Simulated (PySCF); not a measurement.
Compound: C7H8O5.
Cartesian coordinates in Å at the GFN2-xTB level; atoms count from 1:
```
atom  x, y, z in Å
C1     1.825   -1.784    0.901
C2     1.542   -1.521   -0.360
C3     0.317   -0.820   -0.888
O4     0.709    0.255   -1.746
C5     0.936    1.453   -1.195
O6     1.176    2.413   -1.866
C7     0.913    1.533    0.346
O8     1.587    2.307    0.954
O9     0.087    0.679    0.985
C10   -0.625   -0.253    0.178
O11   -1.687    0.339   -0.478
C12   -2.727    0.793    0.373
H13    2.742   -2.283    1.164
H14    1.178   -1.521    1.720
H15    2.232   -1.786   -1.151
H16   -0.252   -1.492   -1.542
H17   -0.963   -1.031    0.882
H18   -3.158   -0.045    0.930
H19   -2.363    1.547    1.074
H20   -3.475    1.228   -0.284
```

Definitions: NICS(0) = −σiso at the ring centroid; NICS(1) = −σiso and NICS(1)zz = −σzz at ±1 Å along the ring normal z. Level: GIAO PBE0/pcSseg-1 (PySCF, non-relativistic, gas phase) on the GFN2-xTB geometry, one conformer.

Ring bond lengths (Å), with Mayer bond orders in brackets: C3–O4 1.430 (0.81), O4–C5 1.337 (1.06), C5–C7 1.543 (0.88), C7–O9 1.349 (1.03), O9–C10 1.424 (0.85), C10–C3 1.531 (0.99).

Q: Give the NICS values of each ring in ppm.

A: 
| ring | type | NICS(0) | NICS(1), two faces | NICS(1)zz, two faces | rms pucker (Å) | centre to ring atoms, mean (Å) |
| --- | --- | --- | --- | --- | --- | --- |
| C3–O4–C5–C7–O9–C10 | 6-membered ring with 2 O; formal bonds all single | -0.6 | -2.6 / -2.2 | -2.7 / -1.5 | 0.24 | 1.39 |

Q: What can be read from them?

A: 
- C3–O4–C5–C7–O9–C10: mean NICS(1)zz -2.1 ppm, near zero. C3, C10 have four or more neighbours; no verdict on aromaticity is drawn.

Q: At the second NICS(1) probe listed for ring C3–O4–C5–C7–O9–C10, 1 Å off the ring, how large is the induced field along the normal in 9.4 T applied along it?

A: NICSzz × B0 = -1.5 ppm × 9.4 T = -14 μT, against the applied field.

Q: How shielded are the nuclei of the rings and their hydrogens (means over atoms taken as equivalent)?

A: 
```tsv
atoms	environment	σ isotropic (ppm)	principal values of the symmetric part, first atom (ppm)
C3	sp3 carbon bound to oxygen	106.6	91.4, 105.7, 122.6
O4	ester single-bonded oxygen	115.0	-74.7, 203.1, 216.7
C5	ester carbonyl carbon	28.9	-74.8, 72.2, 89.3
C7	ester carbonyl carbon	28.2	-76.6, 72.2, 88.9
O9	ester single-bonded oxygen	90.9	-89.3, 139.9, 222.0
C10	sp3 carbon bearing two oxygens	85.5	64.3, 85.2, 107.1
H16	methine hydrogen	26.78	24.7, 25.1, 30.6
H17	methine hydrogen	26.28	23.5, 26.2, 29.2
```

Timing: the PBE0/pcSseg-1 NMR shielding run behind this (20 atoms in its input) took 56 s of wall time on one thread of Arm Neoverse V1, with a peak memory of 1 GiB. The host was shared, so the time is rough.
